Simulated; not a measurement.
Start from `[F][GeH]1[CH2][Te]1` and change one element to get `[F][GeH]1[CH2][O]1`.

PBE0-D4/def2-TZVP geometries, multiplicity 1.

Elements past krypton have def2 core potentials. Scalar relativity is left out up to krypton. Spin–orbit coupling is left out; it splits and shifts lone-pair levels of the heavy atoms by tenths of an eV.

```csv
property,`[F][GeH]1[CH2][Te]1`
size of the dipole moment (B3LYP/def2-TZVPP) / D,2.02
LUMO energy (PBE/def2-TZVPP) / eV,-2.42
HOMO–LUMO gap (ωB97M-V/def2-TZVPP) / eV,8.77
LUMO energy (PBE0/def2-TZVPP) / eV,-1.61
HOMO energy (B3LYP/def2-TZVPP) / eV,-6.23
HOMO–LUMO gap (PBE/def2-TZVPP) / eV,3.01
```

Q: Give the same properties after the change, and the shifts. (An estimate is asked.)

A: the program gave:
```json
{"property": "size of the dipole moment (B3LYP/def2-TZVPP) / D", "`[F][GeH]1[CH2][O]1`": "2.72", "shift": "0.70"}
{"property": "LUMO energy (PBE/def2-TZVPP) / eV", "`[F][GeH]1[CH2][O]1`": "-1.85", "shift": "0.57"}
{"property": "HOMO–LUMO gap (ωB97M-V/def2-TZVPP) / eV", "`[F][GeH]1[CH2][O]1`": "10.81", "shift": "2.04"}
{"property": "LUMO energy (PBE0/def2-TZVPP) / eV", "`[F][GeH]1[CH2][O]1`": "-0.95", "shift": "0.66"}
{"property": "HOMO energy (B3LYP/def2-TZVPP) / eV", "`[F][GeH]1[CH2][O]1`": "-7.43", "shift": "-1.20"}
{"property": "HOMO–LUMO gap (PBE/def2-TZVPP) / eV", "`[F][GeH]1[CH2][O]1`": "4.54", "shift": "1.53"}
```

With PBE0 the HOMO falls by 1.17 eV and the LUMO rises by 0.66 eV, so the gap widens by about 1.83 eV. PBE moves the HOMO by -0.96 eV and ωB97M-V by -1.30 eV. Dipoles are sizes alone; their direction can turn.

Positive LUMOs are unbound, so they and the gaps depend on the basis.

B3LYP here is the variant with VWN-RPA as its local correlation; programs differ in this.

Wall-clock times of runs on species here (7 atoms): PBE0-D4/def2-TZVPP single point (2 runs), 2.3 to 3.1 s each; B97M-V/def2-TZVPP single point (2 runs), 7 to 9.5 s each; wB97M-V/def2-TZVPP single point (2 runs), 9 to 11 s each; PBE0-D4/def2-TZVP relaxation (2 runs), 23 to 32 s each; PBE0-D4/def2-TZVP vibrational analysis (2 runs), 92 s to 1.8 min each. They ran on 2 to 4 threads of Arm Neoverse V1 or Arm Neoverse V2. The hosts were shared, so the times are rough. The program was a development build.
